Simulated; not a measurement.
Stepwise reaction of `[CH3][Sb]([CH3])[OH]` with hydrogen, as a gas-phase model of exchange steps in deposition or etching. ΔE in kJ/mol.

Gas-phase electronic energies from the program, PBE0-D4/def2-TZVP geometries. CBS: MP2 limit from def2 TZ/QZ plus the TZ coupled-cluster correction, frozen cores. This one scheme is used for every species. Functionals use def2-TZVPP. B3LYP here is the variant with VWN-RPA as its local correlation; programs differ in this. def2 core potentials past Kr. For Sb outer-core shells are correlated without core-valence functions, which leaves a few kJ/mol of doubt a bond. One conformer a species, not always the lowest.

```tsv
step	reaction	PBE-D4	B3LYP-D4	ωB97M-V	CCSD(T)/CBS
1	`[CH3][Sb]([CH3])[OH]` + H₂ → `[CH3][SbH][OH]` + CH₄	-34.2	-38.4	-36.7	-29.0
2	`[CH3][SbH][OH]` + H₂ → `[OH][SbH2]` + CH₄	-36.6	-40.9	-39.7	-32.1
```

Question: By hand: ΔE of the 2 steps together at CCSD(T)/CBS.

Answer: (-29.0) + (-32.1) = -61.1 kJ/mol, or -30.6 kJ/mol a step.

In ΔE the steps differ by no more than 3.1 kJ/mol. All are downhill at CCSD(T)/CBS. PBE-D4 differs from CCSD(T)/CBS by -5.2 to -4.5 kJ/mol a step. Isolated molecules leave out the surface, adducts and barriers. Largest T1 diagnostic: 0.014.

Wall times of runs on species here (2 to 11 atoms): PBE0-D4/def2-TZVPP single point (5 runs), 0.05 to 2.6 s each on 2 to 4 threads; PBE0-D4/def2-TZVP vibrational analysis (4 runs), 0.15 to 84 s each on 2 threads. They ran on Arm Neoverse V1 or Arm Neoverse V2 (where recorded). Some hosts were shared, and the program was a development build.
